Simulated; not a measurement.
Species: V0.25-. Configuration: [Ar] 4s2 3d(up 1.75, down 1.5) (fractional occupations, a model configuration).

Calculated with a radial shooting solver on a logarithmic mesh with Libxc functionals: scalar-relativistic Kohn-Sham, r2SCAN, spin-polarised, spherical densities, finite nucleus; meta-GGA in the generalised Kohn-Sham scheme; Fermi nuclear charge, rms radius 3.6002 fm.

Energy parts (hartree):
total: -949.20816
kinetic: 958.01216
electron-nucleus: -2260.98902
Hartree: 399.11606
exchange-correlation: -45.34736

Orbitals (lengths in bohr, moments of r in powers of bohr; <r^-3> diverges for s and p1/2; r(max) is where P^2 peaks):
orbital  occ.  eigenvalue (hartree)  <r^-3>      <r>   r(max)       <r^4>
1s down     1             -197.8361       -  0.06645  0.04350  0.00009100
1s up       1             -197.8360       -  0.06645  0.04350  0.00009100
2s up       1             -22.34177       -   0.3074   0.2552     0.02198
2s down     1             -22.33796       -   0.3074   0.2552     0.02197
2p up       3             -18.59078   311.1   0.2738   0.2082     0.01755
2p down     3             -18.58786   311.1   0.2738   0.2081     0.01754
3s up       1              -2.58391       -   0.9499   0.8193       1.757
3s down     1              -2.57303       -   0.9500   0.8193       1.758
3p up       3              -1.58091   36.02    1.020   0.8463       2.654
3p down     3              -1.56999   35.99    1.020   0.8464       2.658
4s up       1              -0.12112       -    3.515    2.856       352.0
4s down     1              -0.11894       -    3.548    2.877       366.3
3d up    1.75              -0.10145   2.424    1.514   0.9019       34.13
3d down   1.5              -0.09165   2.400    1.533   0.9031       37.33

The highest occupied level is 3d down at -2.494 eV. Spin moment in Bohr magnetons: 0.25. The electron density at the nucleus is 9938 e/bohr^3 (large components only).

The calculation behind this took 0.24 s of wall time on one thread (processor not recorded).
